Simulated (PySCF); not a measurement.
**Working out the ionisation energy of At**

At [Xe] 4f14 5d10 6s2 6p5 (2P) → At⁺ [Xe] 4f14 5d10 6s2 6p4 (3P). All numbers are calculated (PySCF 2.14, a scalar-relativistic core potential, in def2-SVP with the def2 core potential (60 electrons) (4s4p2d, 26 functions)). Frozen: 5s2 5p6 5d10. Energies in hartree (1 hartree = 27.21139 eV):

```tsv
part	At (lower)	At⁺ (upper)
UHF	-261.353380	-261.021712
CCSD correlation	-0.077104	-0.058696
(T)	-0.000608	-0.000488
```

Problem. What does Hartree-Fock give?

Solution. (-261.021712) − (-261.353380) = 0.331668 hartree = 9.025 eV.

Problem. What do CCSD and CCSD(T) give?

Solution. The CCSD correlation energies differ by 0.018408 hartree = 0.501 eV and the triples by 0.000120 hartree = 0.003 eV, so CCSD gives 9.526 eV and CCSD(T) 9.529 eV.

Reference: 9.318 eV (measured; NIST Atomic Spectra Database, ionization energies), between the lowest levels; spin-orbit coupling is absent from the calculation.

A double-zeta basis recovers only part of the correlation energy.

What remains against the reference includes basis incompleteness, the frozen core and higher excitations.

Cost: of two of the runs behind this (PySCF), the shorter needed 0.13 s of wall time and the longer 0.14 s, on one thread of Arm Neoverse V1. The hosts were shared with other jobs. Work shared with other runs, such as the integrals, isn't counted.
